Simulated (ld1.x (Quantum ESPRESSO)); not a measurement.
## Pseudopotential generation for selenium (Se): ultrasoft, PBEsol, fully relativistic.

Se (Z = 34), ultrasoft, made with ld1.x (Quantum ESPRESSO) 7.5 (PBEsol, fully relativistic). Core [Ar], reference 3d10 4s2 4p4. Waves: 4s (bound): rcut 1.00, rcutus 1.25 bohr; 4s channel at 0.75 Ry: rcut 1.00, rcutus 1.25 bohr; 4p (bound): rcut 1.10, rcutus 1.45 bohr; 4p channel at 1.2 Ry: rcut 1.10, rcutus 1.45 bohr; 3d (bound): rcut 0.80, rcutus 0.95 bohr; 3d channel at -2.45 Ry: rcut 0.80, rcutus 0.95 bohr. Local part: all-electron potential smoothed inside 0.70 bohr (lloc = -1). Core correction: a·sin(br)/r model core inside 0.55 bohr. Augmentation charge: PSQ, inside the norm-conserving radii.

Open shells are filled in proportion to 2j + 1 (rel_dist='average').

Question: Does the generator finish with these settings?

Answer: No. ld1.x (Quantum ESPRESSO) 7.5 stopped with "run_pseudo: Errors in PS-KS equation": the pseudo-atom solver did not find the valence states with the expected number of nodes, which is the usual sign of a ghost state. Before that it printed "Warning: n=1, l=0 expected 0 nodes, found 1".

The calculation behind this lasted 2.1 s of wall time on one thread (processor not recorded).
